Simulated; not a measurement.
Program: an electronic-structure code. Geometries: PBE0-D4/def2-TZVP. ΔE: electronic, gas phase. CCSD(T)/CBS adds triple-zeta CCSD(T) − MP2 to the extrapolated MP2 energy (def2 sets, frozen cores). Functionals use def2-TZVPP. B3LYP here is the variant with VWN-RPA as its local correlation; programs differ in this. HSE06 is defined as in plane-wave codes. For Ge outer-core shells are correlated without core-valence functions, which leaves a few kJ/mol of doubt a bond. Scalar relativity is left out up to krypton. One conformer a species, not always the lowest.

`[SiH3][GeH2][SiH2]Cl` + `BNC` → `BN(C)[SiH2]Cl` + `[SiH3][GeH3]`  (cleavage of the Si–Ge bond)

`[SiH3][GeH2][SiH2]Cl`:

Z-matrix (Å, degrees):
```
Si
Ge 1 2.379
H 1 1.485 2 109.6
H 1 1.486 2 110.4 3 120.4
H 1 1.486 2 109.3 3 -119.7
Si 2 2.377 1 109.7 3 64.2
H 2 1.539 1 110.5 3 -56.2
H 2 1.541 1 110.6 3 -175.7
Cl 6 2.065 2 108.3 1 -50.5
H 6 1.484 2 111.0 1 67.4
H 6 1.484 2 113.0 1 -169.6
```

`BNC`:

Z-matrix (Å, degrees):
```
C
N 1 1.444
H 1 1.090 2 109.0
H 1 1.094 2 111.6 3 119.5
H 1 1.094 2 111.6 3 -119.5
B 2 1.383 1 126.9 3 0.1
H 2 1.008 1 113.9 3 -179.9
H 6 1.197 2 118.8 1 180.0
H 6 1.199 2 118.9 1 -0.0
```

`BN(C)[SiH2]Cl`:

Z-matrix (Å, degrees):
```
C
N 1 1.461
H 1 1.093 2 110.9
H 1 1.090 2 109.5 3 -119.9
H 1 1.094 2 111.0 3 120.1
Si 2 1.736 1 117.0 3 -63.6
B 2 1.399 1 122.0 3 116.2
Cl 6 2.058 2 109.9 1 63.6
H 6 1.473 2 109.7 1 -176.8
H 6 1.481 2 109.5 1 -52.3
H 7 1.198 2 119.3 1 1.4
H 7 1.197 2 119.1 1 -178.9
```

`[SiH3][GeH3]`:

Cartesian coordinates in Å:
```
Si -0.120 0.993 0.663
Ge 0.118 -0.974 -0.651
H -0.890 2.019 -0.089
H 1.217 1.548 1.001
H -0.843 0.680 1.924
H -1.259 -1.562 -0.999
H 0.920 -2.041 0.114
H 0.857 -0.663 -1.963
```

| level | ΔE (kJ/mol) | difference from CCSD(T)/CBS |
| --- | --- | --- |
| LDA (SPW92) | -18.9 | 9.6 |
| PBE-D4 | -11.8 | 16.7 |
| revPBE-D4 | -16.7 | 11.8 |
| BLYP-D4 | -22.8 | 5.7 |
| r2SCAN-D4 | -23.4 | 5.1 |
| B97M-V | -30.3 | -1.8 |
| PBE0-D4 | -16.6 | 11.9 |
| B3LYP-D4 | -25.2 | 3.3 |
| r2SCAN0-D4 | -25.1 | 3.4 |
| HSE06-D4 | -16.2 | 12.3 |
| BHLYP-D4 | -30.1 | -1.6 |
| ωB97M-V | -30.4 | -1.9 |
| B2PLYP | -28.8 | -0.3 |
| PBE-QIDH | -26.4 | 2.1 |
| PBE | -10.2 | 18.3 |
| revPBE | -6.9 | 21.6 |
| r2SCAN | -23.0 | 5.5 |
| PBE0 | -15.6 | 12.9 |
| r2SCANh | -23.7 | 4.8 |
| r2SCAN0 | -24.8 | 3.7 |
| HSE06 | -15.4 | 13.1 |
| BHLYP | -30.8 | -2.3 |
| CAM-B3LYP | -30.2 | -1.7 |
| LC-ωPBE | -23.5 | 5.0 |
| RPA@PBE/def2-TZVPP | -32.1 | -3.6 |
| HF/def2-SVP | -34.3 | -5.8 |
| MP2/def2-SVP | -31.8 | -3.3 |
| CCSD/def2-SVP | -28.0 | 0.5 |
| CCSD(T)/def2-SVP | -27.7 | 0.8 |
| HF/def2-TZVPP | -39.0 | -10.5 |
| MP2/def2-TZVPP | -35.3 | -6.8 |
| SCS-MP2/def2-TZVPP | -36.6 | -8.1 |
| CCSD/def2-TZVPP | -31.7 | -3.2 |
| CCSD(T)/def2-TZVPP | -31.2 | -2.7 |
| HF/def2-QZVPP | -40.8 | -12.3 |
| MP2/def2-QZVPP | -34.4 | -5.9 |
| SCS-MP2/def2-QZVPP | -36.1 | -7.6 |
| HF/CBS(def2) | -41.0 | -12.5 |
| MP2/CBS(def2) | -32.6 | -4.1 |
| CCSD/CBS(def2) | -29.0 | -0.5 |
| CCSD(T)/CBS | -28.5 | 0 |

Largest T1 diagnostic among the species: 0.012.

From PBE to PBE0 (25 % exact exchange), in def2-TZVPP and without D4, ΔE moves by −5.3 kJ/mol. Leaving LDA and LC-ωPBE aside and taking each functional with its dispersion term where it has one, the values, not all of them listed here, spread over 19.1 kJ/mol, from CAM-B3LYP-D4 to PBE-D4. LDA lies −8.7 kJ/mol from PBE without D4. In def2-TZVPP, CCSD(T) changes the Hartree–Fock value by +7.8 kJ/mol (the triples alone add +0.5 kJ/mol) and MP2 changes it by +3.8 kJ/mol.

CCSD(T)/CBS has its own doubt, a few kJ/mol and more with outer-core shells, so smaller differences from it don't rank the levels.

Wall times of runs on species here (8 to 12 atoms): HSE06-D4/def2-TZVPP single point, 1.1 s on 2 threads; PBE-D4/def2-TZVPP single point (4 runs), 0.8 to 3.2 s each on 2 to 4 threads; CCSD(T)/def2-SVP single point (4 runs), 0.6 to 7.5 s each on 2 to 4 threads; r2SCAN0-D4/def2-TZVPP single point (4 runs), 1.4 to 8 s each on 2 to 4 threads; MP2/def2-QZVPP single point (4 runs), 4.6 to 31 s each on 2 to 4 threads; PBE0-D4/def2-TZVP vibrational analysis (4 runs), 26 s to 3.2 min each on 2 to 4 threads. They ran on Arm Neoverse V2 or Intel Xeon Platinum 8259CL (where recorded). Some hosts were shared with other jobs. The program was a development build.
